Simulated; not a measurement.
`CCSCC` + `[OH][Zn][O][SiH3]` → `C[O][Zn][O][SiH3]` + `CCSC`  (substitution at a C–C bond)

Calculated with an electronic-structure code (gas phase, PBE0-D4/def2-TZVP geometries, no zero-point term in ΔE). CCSD(T)/CBS is the MP2 limit (def2-TZVPP, def2-QZVPP) plus CCSD(T) − MP2 in def2-TZVPP, frozen cores. DFT in def2-TZVPP. Scalar relativity is left out up to krypton. Each species was taken in one conformer, which may not be the lowest.

```json
{"level": "BLYP-D4", "ΔE (kcal/mol)": "14.2"}
{"level": "B97M-V", "ΔE (kcal/mol)": "15.4"}
{"level": "r2SCAN", "ΔE (kcal/mol)": "15.2"}
{"level": "CCSD(T)/def2-SVP", "ΔE (kcal/mol)": "12.5"}
```

**Question.** What does CCSD(T)/CBS give? (Best estimate.)

**Answer.** The calculation gave: +17.1 kcal/mol. The listed levels differ from it by -2.9, -1.7, -1.9, -4.6 kcal/mol.

Largest T1 diagnostic among the species: 0.016.

At CCSD(T), def2-SVP lies −4.6 kcal/mol from the extrapolated value and def2-TZVPP −0.7 kcal/mol. In def2-TZVPP, CCSD(T) changes the Hartree–Fock value by +4.2 kcal/mol (the triples alone add +0.4 kcal/mol) and MP2 by +6.0 kcal/mol.

Wall times of runs on species here: CCSD(T)/def2-TZVPP single point (2 runs), 49 s to 12 min each. They ran on 4 threads of Arm Neoverse V2 or Intel Xeon Platinum 8175M. Shared hosts; development build.
